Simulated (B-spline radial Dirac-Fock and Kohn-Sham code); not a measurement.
**Core and valence levels of Fm³⁺**

System: Fm³⁺, configuration 1s2 2s2 2p6 3s2 3p6 3d10 4s2 4p6 4d10 4f14 5s2 5p6 5d10 5f11 6s2 6p6, inside a Watson sphere of charge -3 and radius 2.2 Å (a model of the Madelung potential; inside it an electron's potential energy is raised by 19.6 eV); nuclear rms radius 5.8852 fm (A = 257).

The run's input, task.json:

```json
{"items": [{
  "Z": 100,
  "q": 3,
  "cfg": [[1, 0, 2], [2, 0, 2], [2, 1, 6], [3, 0, 2], [3, 1, 6], [3, 2, 10], [4, 0, 2], [4, 1, 6], [4, 2, 10], [4, 3, 14], [5, 0, 2], [5, 1, 6], [5, 2, 10], [5, 3, 11], [6, 0, 2], [6, 1, 6]],
  "A": 257,
  "rrms": 5.8852,
  "watson": [-3, 2.2],
  "do": ["binding"]
}]}
```

Run with: `python xray_run.py task.json out`

The computed values come from a B-spline atomic structure program: ΔSCF Dirac-Fock with Breit, self-energy and vacuum polarisation, finite nucleus, configuration average. The model has no electron correlation. Energies are counted from the vacuum level. Subshells whose hole state is unreliable or did not converge are left out.

All terms are in eV, carry their sign (relaxation lowers the binding energy) and add up to the binding energy; ⟨r⟩ is the mean radius of the orbital in the initial state.

```
  subshell  −ε (Koopmans)  relaxation    Gaunt  retardation      QED  binding energy  ⟨r⟩ (bohr)
    K (1s)       143042.5     -114.25  -714.92        69.70  -346.17        141936.8       0.012
   L1 (2s)        27815.6      -68.82   -91.21         7.35   -60.64         27602.3       0.049
L2 (2p1/2)        26880.8      -75.34  -152.46        13.36    -7.48         26658.9       0.040
L3 (2p3/2)        21028.9      -67.35   -91.78        22.98    -8.51         20884.2       0.051
   M1 (3s)         7304.4      -40.12   -18.83         1.59   -14.20          7232.9       0.129
M2 (3p1/2)         6876.3      -41.98   -31.06         2.16    -2.20          6803.2       0.121
M3 (3p3/2)         5486.5      -37.55   -18.15         4.79    -2.39          5433.2       0.141
M4 (3d3/2)         4825.7      -41.62   -13.78         1.41     0.90          4772.6       0.121
M5 (3d5/2)         4560.5      -40.23    -9.75         1.53     0.27          4512.3       0.127
   N1 (4s)         2004.7      -20.01    -4.58         0.39    -3.89          1976.7       0.279
N2 (4p1/2)         1805.2      -20.29    -7.62         0.50    -0.52          1777.2       0.276
N3 (4p3/2)         1423.6      -17.93    -4.00         1.20    -0.59          1402.3       0.314
N4 (4d3/2)         1109.8      -18.41    -2.44         0.21     0.27          1089.4       0.308
N5 (4d5/2)         1041.7      -17.75    -1.45         0.25     0.11          1022.8       0.318
   O1 (5s)          485.7       -8.73    -1.09         0.09    -1.03           474.9       0.571
O2 (5p1/2)          401.3       -8.40    -1.77         0.10    -0.11           391.1       0.589
O3 (5p3/2)          303.4       -6.96    -0.82         0.28    -0.13           295.7       0.667
O4 (5d3/2)          177.5       -6.06    -0.34         0.02     0.07           171.2       0.731
O5 (5d5/2)          162.6       -5.64    -0.13         0.03     0.04           156.9       0.758
 O6,7 (5f)          23.06       -3.21     0.14        -0.03     0.04           20.01       1.064
   P1 (6s)          81.34       -1.64    -0.21         0.01    -0.22           79.29       1.260
P2 (6p1/2)          53.29       -1.39    -0.29         0.01    -0.02           51.60       1.378
P3 (6p3/2)          35.95       -0.84    -0.11         0.04    -0.01           35.03       1.618
```

For the deepest level, K (1s), the Breit terms make up -0.455 % of the binding energy, QED -0.244 % and orbital relaxation -0.080 %.
